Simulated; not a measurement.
**Nudged elastic band run: ClFGeH₂**

Input:

```yaml
crystal:
  periodic: [false, false, false]
  atoms:
    - { symbol: Ge, position_ang: [0.181396, 0.020982, 0.228129] }
    - { symbol: H, position_ang: [0.208053, -0.067522, 1.754829] }
    - { symbol: F, position_ang: [1.8356, -0.019823, -0.311708] }
    - { symbol: H, position_ang: [-0.460916, 1.260182, -0.397838] }
    - { symbol: Cl, position_ang: [-0.763732, -1.740518, -0.565413] }
basis:
  gaussian: { orbitals: def2-TZVP }
hamiltonian:
  xc: b3lyp
  dispersion: d4
neb:
  order_check: false
  images: 5
  f_tol: 0.03
  max_iterations: 60
  final_atoms:
    - { symbol: Ge, position_ang: [-0.79059551, 0.61464162, 0.53864657] }
    - { symbol: H, position_ang: [1.31386313, -0.81003704, 0.43850802] }
    - { symbol: F, position_ang: [1.54522459, 0.03464676, 0.7945756] }
    - { symbol: H, position_ang: [-0.35556954, 1.17172618, -0.89808065] }
    - { symbol: Cl, position_ang: [-0.71252167, -1.55767651, -0.16565055] }
  initial_path:
    images:
      - { positions_ang: [[0.181396, 0.020982, 0.228129], [0.208053, -0.067522, 1.754829], [1.8356, -0.019823, -0.311708], [-0.460916, 1.260182, -0.397838], [-0.763732, -1.740518, -0.565413]] }
      - { positions_ang: [[0.12080693, 0.01396875, 0.15224639], [0.46143306, -0.04479182, 1.65587074], [1.82786337, -0.01320891, -0.04148644], [-0.55115234, 1.26163162, -0.43671218], [-0.85855001, -1.76429862, -0.62191951]] }
      - { positions_ang: [[0.06021785, 0.00695549, 0.07636379], [0.71481312, -0.02206165, 1.55691247], [1.82012674, -0.00659483, 0.22873513], [-0.64138869, 1.26308123, -0.47558636], [-0.95336802, -1.78807925, -0.67842602]] }
      - { positions_ang: [[-0.00037122, -5.776e-05, 0.00048118], [0.96819318, 0.00066853, 1.45795421], [1.81239012, 1.926e-05, 0.49895669], [-0.73162503, 1.26453085, -0.51446055], [-1.04818604, -1.81185987, -0.73493254]] }
      - { positions_ang: [[-0.26377932, 0.20484203, 0.17986964], [1.08341649, -0.26956666, 1.11813882], [1.72333494, 0.01156176, 0.59749633], [-0.6062732, 1.23359596, -0.64233391], [-0.93629791, -1.72713209, -0.54517187]] }
      - { positions_ang: [[-0.52718742, 0.40974182, 0.35925811], [1.19863981, -0.53980185, 0.77832342], [1.63427977, 0.02310426, 0.69603596], [-0.48092137, 1.20266107, -0.77020728], [-0.82440979, -1.6424043, -0.35541121]] }
      - { positions_ang: [[-0.79059551, 0.61464162, 0.53864657], [1.31386313, -0.81003704, 0.43850802], [1.54522459, 0.03464676, 0.7945756], [-0.35556954, 1.17172618, -0.89808065], [-0.71252167, -1.55767651, -0.16565055]] }
```

Command:

```bash
$ dft run input.yaml --threads 4 --pin off --max-ram 5120MiB --backend cpu --events-out ev --progress --plain --runs-dir out
```

Output, in part (warnings, iteration lines, the closing report on the highest movable image, with atoms numbered from 0):

```
NEB end point (image 0): max|allowed force component| = 1.345e-2 eV/Å (the criterion of neb.relax_end_points is 1.000e-2)
NEB end point (image 6): max|allowed force component| = 1.724e-2 eV/Å (the criterion of neb.relax_end_points is 1.000e-2)
NEB iter   1: max|band force component| = 2.144e1 eV/Å  barrier→ = 4.8705 eV  barrier← = 3.5556 eV  Δτ_max = 0.1909 Å  (184 SCF iters)
NEB iter   2: max|band force component| = 1.956e0 eV/Å  barrier→ = 2.6447 eV  barrier← = 1.3298 eV  Δτ_max = 0.1952 Å  (165 SCF iters)
NEB iter   3: max|band force component| = 1.291e0 eV/Å  barrier→ = 2.6074 eV  barrier← = 1.2925 eV  Δτ_max = 0.1969 Å  (163 SCF iters)
NEB iter   4: max|band force component| = 1.036e0 eV/Å  barrier→ = 2.6272 eV  barrier← = 1.3124 eV  Δτ_max = 0.1899 Å  (157 SCF iters)
NEB iter   5: max|band force component| = 3.206e0 eV/Å  barrier→ = 2.4590 eV  barrier← = 1.1441 eV  Δτ_max = 0.0988 Å  (162 SCF iters)
NEB iter   6: max|band force component| = 1.387e0 eV/Å  barrier→ = 2.5277 eV  barrier← = 1.2128 eV  Δτ_max = 0.0900 Å  (146 SCF iters)
NEB iter   7: max|band force component| = 7.997e-1 eV/Å  barrier→ = 2.5465 eV  barrier← = 1.2317 eV  Δτ_max = 0.0463 Å  (149 SCF iters)
NEB iter   8: max|band force component| = 7.244e-1 eV/Å  barrier→ = 2.5394 eV  barrier← = 1.2245 eV  CI = image 2  Δτ_max = 0.0641 Å  (148 SCF iters)
NEB iter   9: max|band force component| = 1.892e-1 eV/Å  barrier→ = 2.5433 eV  barrier← = 1.2285 eV  CI = image 2  Δτ_max = 0.0340 Å  (148 SCF iters)
NEB iter  10: max|band force component| = 8.660e-2 eV/Å  barrier→ = 2.5425 eV  barrier← = 1.2277 eV  CI = image 2  Δτ_max = 0.0198 Å  (147 SCF iters)
NEB iter  11: max|band force component| = 5.328e-2 eV/Å  barrier→ = 2.5420 eV  barrier← = 1.2271 eV  CI = image 2  Δτ_max = 0.0073 Å  (151 SCF iters)
NEB iter  12: max|band force component| = 1.167e-2 eV/Å  barrier→ = 2.5417 eV  barrier← = 1.2268 eV  CI = image 2  Δτ_max = 0.0000 Å  (275 SCF iters)
Total energy: -71793.35905023 eV, -2638.3572818095 hartree
Atom 0 at    -0.267486     0.056809     0.344456 Å, force    -0.011348    -0.000258     0.005160 eV/Å
Atom 1 at     0.982914    -0.053045     1.398372 Å, force     0.002674    -0.002381     0.005773 eV/Å
Atom 2 at     1.771077    -0.039088     0.365831 Å, force     0.006460    -0.000905    -0.004306 eV/Å
Atom 3 at    -0.555783     1.194482    -0.672082 Å, force    -0.000308     0.003909    -0.006058 eV/Å
Atom 4 at    -0.930321    -1.705857    -0.728577 Å, force     0.002521    -0.000365    -0.000569 eV/Å
Dipole moment:    -0.289941     0.305351     0.229766 e Å
```

The forces met the threshold. Neighbouring images differ by up to 1.7 eV, so the band resolves the path poorly. A vibrational analysis at the climbing image gives one clearly imaginary mode, 1354i cm⁻¹: a first-order saddle point. The orbitals stay closed-shell, which can raise the energy where a bond breaks towards radicals; this wasn't checked here.

Final band (atoms are numbered from 1 in the order of the input):

```json
{"image": "0", "path coordinate (Å)": "0.00", "energy (eV)": "0.00", "Ge1–H2 (Å)": "1.53", "Ge1–F3 (Å)": "1.74", "H2–F3 (Å)": "2.63"}
{"image": "1", "path coordinate (Å)": "0.64", "energy (eV)": "0.81", "Ge1–H2 (Å)": "1.51", "Ge1–F3 (Å)": "1.78", "H2–F3 (Å)": "1.99"}
{"image": "2", "path coordinate (Å)": "1.28", "energy (eV)": "2.54", "Ge1–H2 (Å)": "1.64", "Ge1–F3 (Å)": "2.04", "H2–F3 (Å)": "1.30"}
{"image": "3", "path coordinate (Å)": "1.91", "energy (eV)": "1.60", "Ge1–H2 (Å)": "2.32", "Ge1–F3 (Å)": "2.43", "H2–F3 (Å)": "0.94"}
{"image": "4", "path coordinate (Å)": "2.55", "energy (eV)": "1.46", "Ge1–H2 (Å)": "2.93", "Ge1–F3 (Å)": "2.52", "H2–F3 (Å)": "0.93"}
{"image": "5", "path coordinate (Å)": "3.19", "energy (eV)": "1.39", "Ge1–H2 (Å)": "2.90", "Ge1–F3 (Å)": "2.52", "H2–F3 (Å)": "0.93"}
{"image": "6", "path coordinate (Å)": "3.82", "energy (eV)": "1.31", "Ge1–H2 (Å)": "2.54", "Ge1–F3 (Å)": "2.42", "H2–F3 (Å)": "0.95"}
```

Run time: 67 s on 4 threads of Arm Neoverse V2, on a shared host, peak memory 0.27 GiB.
